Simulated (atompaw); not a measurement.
**Building the PAW (atompaw) potential for cadmium (LDA (PW92), scalar-relativistic).**

The input file (atompaw 4.2.0.5):

```
Cd 48
LDA-PW scalarrelativistic loggrid 1500 logderivrange -10 5 376
5 5 4 0 0 0
5 1 0
0 0 0
c
c
c
v
v
c
c
v
v
c
v
3
1.90 1.65 1.25 1.15
n
n
y
-0.55
n
y
0.3
y
0.65
n
custom polynom2 7 10 vanderbiltortho besselshape
4 0 troulliermartins
1.30
1.90
1.20
1.90
1.20
1.20
1.90
1.90
PWSCFOUT
UPFDX 0.0125d0 UPFXMIN -7.d0 UPFZMESH 48.d0
END
```

Command:

```bash
atompaw < Cd.input > Cd.log
```

Output (summary file):

```
Completed calculations for Cd (AE)

 Exchange-correlation type: LDA, Perdew-Wang correlation

 Radial integration grid is logarithmic
 r0 =   1.8068677E-04 h =   8.6729650E-03   n =      1500 rmax =   8.0000000E+01

 Scalar relativistic calculation

 AEatom converged in  30 iterations
   nz     =  48.00
   delta  =       7.640505140448E-16

 All Electron Orbital energies:
  n  l      occupancy      energy
  1  0      2.0000000E+00 -1.9472312E+03
  2  0      2.0000000E+00 -2.8915655E+02
  3  0      2.0000000E+00 -5.3855830E+01
  4  0      2.0000000E+00 -7.7794430E+00
  5  0      2.0000000E+00 -4.3768942E-01
  2  1      6.0000000E+00 -2.5962446E+02
  3  1      6.0000000E+00 -4.4167823E+01
  4  1      6.0000000E+00 -4.9235927E+00
  5  1      0.0000000E+00 -9.7434499E-02
  3  2      1.0000000E+01 -2.8958306E+01
  4  2      1.0000000E+01 -8.7452742E-01

 Total energy
   Total                    :   -11179.22279919521134

 ---
 Completed calculations for Cd (SC)

 Exchange-correlation type: LDA, Perdew-Wang correlation

 Radial integration grid is logarithmic
 r0 =   1.8068677E-04 h =   8.6729650E-03   n =      1500 rmax =   8.0000000E+01

 Scalar relativistic calculation

 SCatom converged in   4 iterations
   nz     =  48.00
   delta  =       1.034785816454E-16

 Valence Electron Orbital energies:
  n  l      occupancy      energy
   4  0      2.0000000E+00 -7.7794430E+00
   5  0      2.0000000E+00 -4.3768942E-01
   4  1      6.0000000E+00 -4.9235927E+00
   5  1      0.0000000E+00 -9.7434501E-02
   4  2      1.0000000E+01 -8.7452742E-01

 Total energy
   Total                    :   -11179.22279919863649
   Valence                  :     -595.93644375289477

 PAW parameters:
       lmax =            3
         rc =    1.9038651241192739
        irc =         1069
   rc_shape =    1.6571587324926254
    rc_vloc =    1.2555010962076922
    rc_core =    1.1511852732895016
   Vloc: Norm-conserving Troullier-Martins with l= 4;e=   0.0000E+00
   Projector type: improved polynomial pseudization + Vanderbilt ortho.
   Bessel compensation charge shape zeroed at   1.6572E+00

 Number of basis functions     8
 No.   n  nodes  l      Energy         Cp coeff         Occ
  1    4    3    0   -0.7779443E+01  0.1150021E+00  0.2000000E+01
  2    5    4    0   -0.4376894E+00  0.4131400E+01  0.2000000E+01
  3    4    2    1   -0.4923593E+01  0.2634564E+00  0.6000000E+01
  4    5    3    1   -0.9743450E-01  0.1478849E+02  0.0000000E+00
  5    4    1    2   -0.8745274E+00 -0.6440484E+02  0.1000000E+02
  6  999    2    2   -0.5500000E+00 -0.4504305E+01  0.0000000E+00
  7  999    0    3    0.3000000E+00 -0.1944109E+04  0.0000000E+00
  8  999    1    3    0.6500000E+00 -0.1540396E+04  0.0000000E+00

 Eigenvalues of overlap operator (in the basis of projectors):
    1        3.44541719E-01
    2        5.37891982E-01
    3        8.20803827E-01
    4        1.91454360E+00
    5        5.81926396E+01
    6        3.75592883E+03
    7        2.87380439E+05
    8        5.27765146E+05

 Orbital leakage outside PAW augmentation regions
   orb  is_core?  %out_of_sphere
   1 0    T           0.00
   2 0    T           0.00
   3 0    T           0.00
   4 0    F           0.47
   5 0    F          82.61
   2 1    T           0.00
   3 1    T           0.00
   4 1    F           1.50
   5 1    F          95.52
   3 2    T           0.00
   4 2    F          13.78

 Summary of PAW energies
   Total valence energy     :   -595.93645865286999
   Smooth energy            :     63.79612911006231
   One center               :   -659.73258776293233
   Smooth kinetic           :     83.85918757330836
   Vloc energy              :    -45.91718922196372
   Smooth exch-corr         :    -23.65361363112990
   One-center xc            :   -274.75339877859881
```

The run took about 2.9 s on one core of a shared server CPU.
